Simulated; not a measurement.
Reactions of `C=[N][GeH2][CH3]`.

Isolated molecules relaxed with PBE0-D4/def2-TZVP; ΔE leaves out vibrations. CCSD(T)/CBS adds triple-zeta CCSD(T) − MP2 to the extrapolated MP2 energy (def2 sets, frozen cores). This one scheme is used for every species. For Ge outer-core shells are correlated without core-valence functions, which leaves a few kJ/mol of doubt a bond. Scalar relativity is left out up to krypton. One conformer a species, not always the lowest.

Question: Order these by ΔE at CCSD(T)/CBS, lowest first. (Best estimate.)
A. `C=[N][GeH2][CH3]` + NH₃ → `C=[N][GeH2][NH2]` + CH₄
B. `C=[N][GeH2][CH3]` → `C=C[NH][GeH3]`
C. `C=[N][GeH2][CH3]` + H₂ → `C=[N][GeH3]` + CH₄
D. `C=[N][GeH2][CH3]` + H₂S → `[CH3][GeH2][SH]` + `C=N`
E. `C=[N][GeH2][CH3]` → `C=NC` + `[GeH2]`
F. `C=[N][GeH2][CH3]` → `[CH3][GeH]` + `C=N`

Answer: D (-10.6 kcal/mol), C (-7.2 kcal/mol), A (-5.1 kcal/mol), B (+4.3 kcal/mol), F (+40.2 kcal/mol), E (+52.4 kcal/mol).

Largest T1 diagnostic: 0.013, for `C=[N][GeH3]`.

Wall times of runs on species here: PBE0-D4/def2-TZVP relaxation (13 runs), 0.15 to 75 s each. They ran on 2 to 4 threads of various AMD EPYC, Arm Neoverse and Intel Xeon processors (where recorded). Some shared hosts; development build.
